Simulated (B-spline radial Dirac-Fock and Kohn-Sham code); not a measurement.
Form factor and incoherent scattering function of Yb²⁹⁺

System: Yb²⁹⁺ in the configuration [Kr] 4d5.

The computed values come from a B-spline atomic structure program: relativistic Hartree-Fock (Dirac-Fock) wave functions, averaged over the configuration. f₀ is the Fourier transform of the spherical electron density, S the Waller-Hartree incoherent function, and s = sin θ/λ.

| s (Å⁻¹) | f₀ | S |
| --- | --- | --- |
| 0 | 41.000 | 0.000 |
| 0.06 | 40.891 | 0.096 |
| 0.07 | 40.851 | 0.130 |
| 0.09 | 40.755 | 0.215 |
| 0.11 | 40.635 | 0.319 |
| 0.14 | 40.411 | 0.513 |
| 0.18 | 40.034 | 0.838 |
| 0.22 | 39.572 | 1.231 |
| 0.27 | 38.882 | 1.810 |
| 0.34 | 37.731 | 2.756 |
| 0.42 | 36.196 | 3.977 |
| 0.53 | 33.818 | 5.793 |
| 0.66 | 30.821 | 7.983 |
| 0.81 | 27.415 | 10.406 |
| 1.01 | 23.392 | 13.352 |
| 1.26 | 19.532 | 16.568 |
| 1.57 | 16.275 | 19.871 |
| 1.95 | 13.469 | 23.006 |
| 2.43 | 10.543 | 26.032 |
| 3.02 | 7.739 | 28.937 |
| 3.76 | 5.743 | 31.683 |
| 4.67 | 4.646 | 34.095 |
| 5.81 | 3.743 | 36.148 |

f₀ starts at the number of electrons, 41, and has fallen to half at s ≈ 1.20 Å⁻¹. The sum of ⟨r²⟩ over the electrons is 4.130 bohr².
